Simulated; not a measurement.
C2H3N2, SMILES `C[N+]C#N` (lower triplet) (charge 1, multiplicity 3). This triplet lies 0.87 eV below the relaxed singlet at the level B3LYP/cc-pVTZ // B3LYP-D3(BJ)/def2-TZVP.

Cartesian coordinates (Å):
```xyz
7

C     -0.9619     0.1340     0.0111
N      0.4317    -0.0605    -0.0054
C      1.6036    -0.2235    -0.0183
N      2.8453    -0.3963    -0.0329
H     -1.3609    -0.2887     0.9400
H     -1.3945    -0.3751    -0.8575
H     -1.1633     1.2101    -0.0369
```
Charge +1, spin multiplicity 3.

Frozen-core energies in 6-31g from the program at a geometry from B3LYP-D3(BJ)/def2-TZVP; the HF reference has <S^2> = 2.39 and the T1 diagnostic is 0.038.

```
level  energy (Ha)
-----  -----------
HF      -185.94152
MP2     -186.24307
CCSD    -186.29942
```

Q: Estimate the energies of CCSD(T), CCSDT and CCSDT(Q), and give each level's difference from CCSDT(Q).

A: 
```
level     energy (Ha)  difference from CCSDT(Q) (mHa)
--------  -----------  ------------------------------
MP2        -186.24307                           70.46
CCSD       -186.29942                           14.12
CCSD(T)    -186.31036                            3.17
CCSDT      -186.31199                            1.54
CCSDT(Q)   -186.31353                            0.00
```
